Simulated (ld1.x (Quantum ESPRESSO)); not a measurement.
## rhodium (Rh): excitation energies, all-electron against RRKJ

ld1.x (Quantum ESPRESSO) 7.5 input, shortened:

```
&input
   title='Rh', zed=45., rel=1, dft='PZ', iswitch=3,
   config='[Kr] 4d8 5s1 5p0'
 /
 &inputp
   pseudotype=2, tm=.false., lloc=0,
   nlcc=.true., new_core_ps=.true., rcore=0.50
 /
3
4P  2  1   6.00   0.00  1.50  1.50  0.0
4D  3  2   8.00   0.00  1.85  1.85  0.0
4S  1  0   2.00   0.00  1.05  1.05  0.0
 &test
   configts(1)='4s2 4p6 4d8 5s1 5p0'
 /
```

Occupied shells without a wave of their own: 5s. They enter only through the test configuration that unscreens the potential, and ld1.x also counts them in the model core charge.

Energies are relative to the spin-unpolarised reference configuration 4s2 4p6 4d8 5s1 5p0; without spin polarisation the order of configurations can differ from experiment. Spin-polarised rows fill each open shell by Hund’s rule, majority spin first.

ld1.x takes every shell without a wave as core, so the model core holds the 5s electrons as well and exchange and correlation see them twice. This cancels in the reference configuration, but the file is broken for other ones, and its errors say nothing about a proper core correction.

```
               valence configuration  charge  ΔE all-electron (eV)  error AE − PS (meV)
                 4s2 4p6 4d8 5s0 5p0      +1                 7.791                 -225
                 4s2 4p6 4d7 5s0 5p0      +2                27.558                 -445
                 4s2 4p6 4d6 5s0 5p0      +3                60.294                 -682
                 4s2 4p6 4d8 5s0 5p1       0                 3.737                  -78
             4s2 4p6 4d8.5 5s0.5 5p0       0                -0.592                  -39
                 4s2 4p6 4d5 5s0 5p0      +4               107.444                 -881
                 4s2 4p6 4d9 5s0 5p0       0                -0.843                  -77
4s2 4p6 4d8 5s1 5p0 (spin-polarised)       0                -0.883                  -20
4s2 4p6 4d8 5s0 5p0 (spin-polarised)      +1                 7.225                 -209
```

Cost: the run behind this took 2.1 s of wall time on one thread (processor not recorded).
